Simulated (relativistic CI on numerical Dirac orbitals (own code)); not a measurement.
**Electric-dipole lines of Cm XXIII**

Calculated at this level of theory: Dirac-Coulomb-Breit CI, separate exchange-only KLI orbitals for each configuration, QED by a radiative potential, unscaled Slater integrals (own radial code, finite nucleus).

Configuration list (outside the closed core [Kr] 4d10 4f14): 5s2 5p6 5d6, 5s2 5p6 5d5 5f, 5s2 5p5 5d7, 5s2 5p6 5d5 6s, 5s2 5p4 5d8, 5s2 5p6 5d5 5g, 5s 5p6 5d7, 5s2 5p6 5d5 6p, 5s2 5p6 5d4 6s2, 5s2 5p6 5d4 5f 6s, 5s2 5p6 5d5 6d, 5p6 5d8, 5s2 5p6 5d5 7s, 5s 5p6 5d5 6s2, 5s 5p6 5d6 6s, 5p6 5d7 6s. Levels of other configurations are missing.

| λ vac (nm) | Lower | Upper | A (s⁻¹) | log gf | S velocity/length |
| --- | --- | --- | --- | --- | --- |
| 8.6921 | 5s2 5p6 5d6 5D_3 [4] | 5s2 5p5 5d7 3F°_4 [193] | 2.00e+10 | -0.69 | 0.56 |
| 8.7372 | 5s2 5p6 5d6 5D_3 [4] | 5s2 5p6 5d5 5f 3F°_4 [182] | 3.28e+10 | -0.47 | 0.62 |
| 8.8023 | 5s2 5p6 5d6 5D_3 [4] | 5s2 5p6 5d5 5f 3D°_3 [174] | 3.94e+10 | -0.49 | 0.59 |
| 8.8484 | 5s2 5p6 5d6 5D_4 [5] | 5s2 5p6 5d5 5f 3D°_3 [174] | 3.21e+10 | -0.58 | 0.59 |
| 8.8505 | 5s2 5p6 5d6 5D_4 [5] | 5s2 5p6 5d5 5f 5G°_5 [173] | 4.22e+10 | -0.26 | 0.59 |
| 8.8835 | 5s2 5p6 5d6 5D_4 [5] | 5s2 5p6 5d5 5f 3F°_4 [166] | 3.45e+10 | -0.44 | 0.54 |
| 8.8994 | 5s2 5p6 5d6 3F_4 [1] | 5s2 5p6 5d5 5f 3I°_5 [72] | 5.66e+10 | -0.13 | 0.57 |
| 8.9142 | 5s2 5p6 5d6 3H_6 [8] | 5s2 5p6 5d5 5f 3L°_7 [187] | 6.58e+10 | 0.07 | 0.61 |
| 8.9597 | 5s2 5p6 5d6 3D_3 [10] | 5s2 5p6 5d5 5f 3F°_3 [196] | 4.50e+10 | -0.42 | 0.65 |
| 8.9743 | 5s2 5p6 5d6 3H_6 [8] | 5s2 5p6 5d5 5f 3I°_6 [178] | 1.72e+10 | -0.57 | 0.50 |
| 9.0120 | 5s2 5p6 5d6 3H_6 [8] | 5s2 5p6 5d5 5f 5G°_5 [173] | 2.49e+10 | -0.48 | 0.52 |
| 9.0228 | 5s2 5p6 5d6 3P_2 [2] | 5s2 5p6 5d5 5f 3G°_3 [71] | 3.84e+10 | -0.48 | 0.57 |
| 9.0255 | 5s2 5p6 5d6 3G_5 [7] | 5s2 5p6 5d5 5f 3F°_4 [166] | 3.96e+10 | -0.36 | 0.54 |
| 9.0272 | 5s2 5p6 5d6 3H_6 [8] | 5s2 5p6 5d5 5f 3H°_6 [172] | 2.06e+10 | -0.49 | 0.63 |
| 9.0286 | 5s2 5p6 5d6 3H_6 [8] | 5s2 5p6 5d5 5f 3H°_5 [170] | 4.30e+10 | -0.24 | 0.56 |
| 9.0551 | 5s2 5p6 5d6 3P_2 [2] | 5s2 5p6 5d5 5f 5D°_2 [67] | 4.08e+10 | -0.60 | 0.53 |
| 9.0873 | 5s2 5p6 5d6 3F_4 [1] | 5s2 5p5 5d7 5F°_4 [60] | 2.17e+10 | -0.62 | 0.64 |
| 9.1205 | 5s2 5p6 5d6 3G_5 [7] | 5s2 5p6 5d5 5f 5H°_5 [153] | 2.38e+10 | -0.49 | 0.59 |
| 9.1366 | 5s2 5p6 5d6 3F_4 [1] | 5s2 5p5 5d7 5F°_4 [56] | 1.92e+10 | -0.66 | 0.59 |
| 9.1567 | 5s2 5p6 5d6 3G_5 [7] | 5s2 5p6 5d5 5f 5F°_4 [147] | 2.97e+10 | -0.47 | 0.58 |
| 9.2930 | 5s2 5p6 5d6 3F_4 [1] | 5s2 5p6 5d5 5f 5F°_3 [51] | 3.14e+10 | -0.55 | 0.54 |
| 9.3252 | 5s2 5p6 5d6 3G_5 [7] | 5s2 5p6 5d5 5f 5G°_4 [128] | 2.06e+10 | -0.62 | 0.48 |
| 9.3734 | 5s2 5p6 5d6 3F_4 [1] | 5s2 5p6 5d5 5f 3H°_4 [48] | 1.23e+10 | -0.84 | 0.79 |
| 9.4054 | 5s2 5p6 5d6 3F_4 [1] | 5s2 5p5 5d7 3D°_3 [47] | 1.56e+10 | -0.84 | 0.34 |
| 9.5993 | 5s2 5p6 5d6 3H_6 [8] | 5s2 5p6 5d5 5f 3G°_5 [96] | 2.78e+10 | -0.37 | 0.51 |
| 9.6403 | 5s2 5p6 5d6 3F_4 [1] | 5s2 5p5 5d7 3D°_3 [44] | 3.75e+10 | -0.44 | 0.50 |
| 9.6489 | 5s2 5p6 5d6 3G_5 [7] | 5s2 5p6 5d5 5f 3F°_4 [90] | 1.96e+10 | -0.61 | 0.52 |
| 9.8278 | 5s2 5p6 5d6 3F_4 [1] | 5s2 5p5 5d7 3F°_4 [40] | 1.44e+10 | -0.73 | 0.91 |
| 9.8384 | 5s2 5p6 5d6 3H_6 [8] | 5s2 5p5 5d7 3H°_6 [77] | 1.74e+10 | -0.48 | 0.54 |
| 9.9623 | 5s2 5p6 5d6 3G_5 [7] | 5s2 5p5 5d7 3H°_5 [70] | 1.48e+10 | -0.62 | 0.84 |

Terms are leading LS components. Brackets give the number of a level in order of energy, since labels repeat. The list gives strong lines, with weight on those to low levels, among the lowest 200 of 2842 levels, so that lines to higher ones, which can be the strongest, are missing. Levels whose partners in the same complex of configurations lie outside the list can be far off, and so can their lines. Rates are taken at the computed energies, electric ones in the length gauge. A velocity-to-length ratio far from 1 marks an uncertain rate.

At this charge energies of transitions that change n are usually good to better than 1 %, and those within a shell (Δn = 0) to a few per cent. Terms inside the open d or f shell come out 10 to 20 % too wide with unscaled integrals.

LS names give the leading component of a level, which can be under half, so a name can repeat, a term be missing and a line seem to break the LS rules.

Timing: the calculation behind this took 2.8 s of wall time on one thread (processor not recorded).
